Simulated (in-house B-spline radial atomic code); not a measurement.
Removing one electron from Mc CII (Mc101+)

Closed shell [Ne] 3s2 (3p1/2)2. Computed with an all-electron radial atomic-structure program (B-spline basis): Koopmans values of Dirac-Hartree-Fock plus a diagonal self-energy, in second order or with its direct term screened (direct RPA, with the hole-particle interaction, or full time-dependent Hartree-Fock), linearised in energy; no-pair Dirac-Coulomb Hamiltonian, finite nucleus. Shifts add to the Koopmans value (the ΔSCF shift is orbital relaxation alone); the final value takes TDHF screening with Breit and QED.

The shells are closed in jj coupling only; the real ground state mixes other jj configurations.

The configuration is carried over from the isoelectronic series.

Command:
```bash
python run_mb.py task.json out
```
Settings (nuclear radius in fm, box in bohr, cutoff in hartree; a minus after a letter marks j = l - 1/2):
```
basis_form          2
Z                   115
core_configuration  [Ne] 3s2 3p-2
rms_radius          6.10357
mass_number         290
speed_of_light      137.036
box_radius          1.565
lmax                7
intervals           54
virtual_cutoff      52900.0
```

Run time, properties included: 6 s on 1 thread of Intel(R) Xeon(R) Platinum 8488C, with other jobs on the host.

Energies in eV:

```json
{"subshell": "3p1/2", "Koopmans": "20935.26", "ΔSCF shift": "-1.040", "second order": "?", "direct RPA": "?", "hole-particle": "?", "TDHF": "?", "Breit + QED": "?", "final": "?"}
{"subshell": "3s1/2", "Koopmans": "21259.72", "ΔSCF shift": "-0.818", "second order": "0.681", "direct RPA": "0.720", "hole-particle": "0.664", "TDHF": "0.671", "Breit + QED": "-66.454", "final": "21193.94"}
```

Question: What does the self-energy do to 3p1/2?

Answer: It shifts the removal energy by 0.996 eV in second order, 1.024 with direct RPA, 0.987 with the hole-particle term and 0.993 with TDHF screening (quasi-particle weight 1.000); Breit and QED add -72.281 eV. The final value is 20863.97 eV.
